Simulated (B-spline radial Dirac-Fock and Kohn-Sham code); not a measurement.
Method: multi-electron Dirac-Fock with separately optimised hole states, Breit and Lamb-shift corrections added in first order. Computed with an atomic code on a B-spline grid. Free neutral atoms up to Cf, the lines Kα1, Kβ1, Lα1, Lβ1, Lβ2, Lγ1, Lℓ and Mα1 where both subshells are closed (so no Lα of most 3d metals and no Mα of most lanthanides); Na, Y were not searched.

Problem. Sn Lα1 is computed at 3444.7 eV. Which of the searched lines of other elements lie within 61 eV and could overlap it in an energy-dispersive spectrum?

Solution. Am Mα1 at 3444.8 eV (0); I Lℓ at 3482.5 eV (+38); In Lβ1 at 3488.2 eV (+43).
